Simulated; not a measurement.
Values are calculated unless marked as measured or tabulated.
All-electron atom: Fm III in [Xe] 4f14 5d10 5f12.25 6s1.75 6p6 (fractional occupations, a model configuration).

Level of theory: scalar-relativistic Kohn-Sham, PBE, spin-polarised, spherical densities, finite nucleus; open shells are filled with parallel spins first (spin-orbit coupling, left out, can overturn this in heavy ions); Fermi nuclear charge, rms radius 5.89 fm (estimated from 0.836 A^(1/3) + 0.57 fm) (a radial shooting solver on a logarithmic mesh with Libxc functionals).

Energy parts (eV):
total: -944004.97
kinetic: 1153354.87
electron-nucleus: -2428321.69
Hartree: 345931.27
exchange-correlation: -14969.42

Orbitals (lengths in bohr, moments of r in powers of bohr; r(90%) holds 90 % of the orbital's charge):
| orbital | occ. | eigenvalue (eV) | <r^4> | r(90%) |
|---|---|---|---|---|
| 1s up | 1 | -142574.0 | 1.239e-07 | 0.0225 |
| 1s down | 1 | -142574.0 | 1.239e-07 | 0.0225 |
| 2s up | 1 | -27562.45 | 0.00001623 | 0.0790 |
| 2s down | 1 | -27562.43 | 0.00001623 | 0.0790 |
| 2p up | 3 | -22160.45 | 0.00001624 | 0.0789 |
| 2p down | 3 | -22160.43 | 0.00001624 | 0.0789 |
| 3s up | 1 | -7149.563 | 0.0005708 | 0.191 |
| 3s down | 1 | -7149.305 | 0.0005708 | 0.191 |
| 3p up | 3 | -5678.000 | 0.0007308 | 0.204 |
| 3p down | 3 | -5677.725 | 0.0007308 | 0.204 |
| 3d up | 5 | -4560.933 | 0.0005718 | 0.193 |
| 3d down | 5 | -4560.713 | 0.0005718 | 0.193 |
| 4s up | 1 | -1916.004 | 0.01106 | 0.399 |
| 4s down | 1 | -1915.830 | 0.01106 | 0.399 |
| 4p up | 3 | -1436.935 | 0.01610 | 0.439 |
| 4p down | 3 | -1436.786 | 0.01609 | 0.439 |
| 4d up | 5 | -1011.320 | 0.01977 | 0.464 |
| 4d down | 5 | -1011.153 | 0.01976 | 0.464 |
| 4f up | 7 | -580.9022 | 0.02008 | 0.467 |
| 4f down | 7 | -580.6463 | 0.02006 | 0.467 |
| 5s up | 1 | -450.4709 | 0.1802 | 0.799 |
| 5s down | 1 | -449.7106 | 0.1798 | 0.798 |
| 5p up | 3 | -297.0270 | 0.3072 | 0.914 |
| 5p down | 3 | -296.0647 | 0.3064 | 0.913 |
| 5d up | 5 | -151.5539 | 0.5943 | 1.08 |
| 5d down | 5 | -150.4214 | 0.5931 | 1.08 |
| 6s up | 1 | -75.1126 | 4.435 | 1.78 |
| 6s down | 0.75 | -74.0023 | 4.499 | 1.79 |
| 6p up | 3 | -40.0476 | 12.38 | 2.31 |
| 6p down | 3 | -39.2657 | 12.75 | 2.33 |
| 5f up | 7 | -20.1537 | 5.131 | 1.78 |
| 5f down | 5.25 | -19.0210 | 5.544 | 1.81 |

The highest occupied level is 5f down at -19.021 eV. The electron density at the nucleus is 1.368e+07 e/bohr^3 (large components only). The spin density at the nucleus is 823.9 e/bohr^3 (1s 2.4, 2s -0.5, 3s -8.8, 4s 8.6, 5s -28.4, 6s 850.6). The density falls to 0.001 e/bohr^3 at r = 3.51 bohr. Spin moment in Bohr magnetons: 2. Summed over all electrons, <r^2> = 52.66 bohr^2, which gives a Langevin (diamagnetic) susceptibility term of -41.7 x 10^-6 cm^3/mol.

Timing: the calculation behind this took 0.46 s (wall time) on one thread (processor not recorded).
